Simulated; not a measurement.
Consider the ligand exchange at a Ga–S bond: `[CH3][AlH][S][GaH2]` + `C[SiH2]O` → `C[SiH2][O][GaH2]` + `[CH3][AlH][SH]`.

Calculated with an electronic-structure code (gas phase, PBE0-D4/def2-TZVP geometries, no zero-point term in ΔE). CBS: MP2 limit from def2 TZ/QZ plus the TZ coupled-cluster correction, frozen cores. This one scheme is used for every species. Functionals use def2-TZVPP. HSE06 is defined as in plane-wave codes. For Ga outer-core shells are correlated without core-valence functions, which leaves a few kJ/mol of doubt a bond. Scalar relativity is left out up to krypton. Each species was taken in one conformer, which may not be the lowest.

```tsv
level	ΔE (kcal/mol)	difference from CCSD(T)/CBS
BLYP-D4	3.0	-2.1
PBE0-D4	6.3	1.2
PBE	6.0	0.9
PBE0	6.4	1.3
HSE06	6.5	1.4
CAM-B3LYP	2.7	-2.4
RPA@PBE/def2-TZVPP	2.4	-2.7
CCSD/def2-SVP	1.2	-3.9
HF/def2-QZVPP	2.3	-2.8
MP2/CBS(def2)	5.8	0.7
CCSD(T)/CBS	5.1	0
```

Largest T1 diagnostic among the species: 0.013.

At CCSD(T), def2-SVP lies −3.7 kcal/mol from the extrapolated value and def2-TZVPP −1.6 kcal/mol. Leaving LDA and LC-ωPBE aside and taking each functional with its dispersion term where it has one, the values, not all of them listed here, spread over 3.8 kcal/mol, from CAM-B3LYP-D4 to HSE06-D4. In def2-TZVPP, CCSD(T) changes the Hartree–Fock value by +0.8 kcal/mol (the triples alone add +0.3 kcal/mol) and MP2 changes it by +1.4 kcal/mol.

CCSD(T)/CBS has its own doubt, a few kJ/mol and more with outer-core shells, so smaller differences from it don't rank the levels.

Wall-clock times of runs on species here (8 to 11 atoms): BLYP-D4/def2-TZVPP single point (4 runs), 1.4 to 4.5 s each; PBE0-D4/def2-TZVP vibrational analysis (4 runs), 94 s to 2.6 min each. They ran on 2 to 4 threads of AMD EPYC 9R14 or Arm Neoverse V1 (where recorded). Some hosts were shared, so the times are rough. The program was a development build.
